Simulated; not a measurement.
Computed with an electronic-structure code.

A structure relaxed at PBE0-D4/def2-TZVP, charge 0, multiplicity 1:

| atom | x (Å) | y (Å) | z (Å) |
| --- | --- | --- | --- |
| C1 | 1.1282 | 0.1048 | -1.1158 |
| B2 | 0.2090 | 0.6963 | -0.0116 |
| F3 | 0.2948 | 1.9900 | 0.2943 |
| Si4 | -1.1580 | -0.3830 | 1.0540 |
| F5 | -1.1300 | -1.9154 | 0.5605 |
| H6 | 1.7535 | 0.8502 | -1.6115 |
| H7 | 1.7745 | -0.6649 | -0.6755 |
| H8 | 0.5318 | -0.4272 | -1.8653 |
| H9 | -0.8605 | -0.3763 | 2.5125 |
| H10 | -2.5433 | 0.1257 | 0.8583 |

(1) Give its formula and SMILES.

(2) Point group (tolerance 0.08 Å, 0.16 Å for H)?

(3) Summarise the bond lengths by kind.

## Answers

(1) CH5BF2Si, `CB(F)[SiH2]F`.

(2) Cs.

(3) 1 × B–C 1.554 Å; 3 × C–H 1.092 to 1.097 Å; 1 × B–F 1.332 Å; 1 × B–Si 2.042 Å; 1 × F–Si 1.610 Å; 2 × H–Si 1.489 Å.

Wall-clock time of a run on this molecule (10 atoms): PBE0-D4/def2-TZVP relaxation, 74 s. It ran on 4 threads of Intel Xeon Platinum 8488C. The host was shared, and the program was a development build.
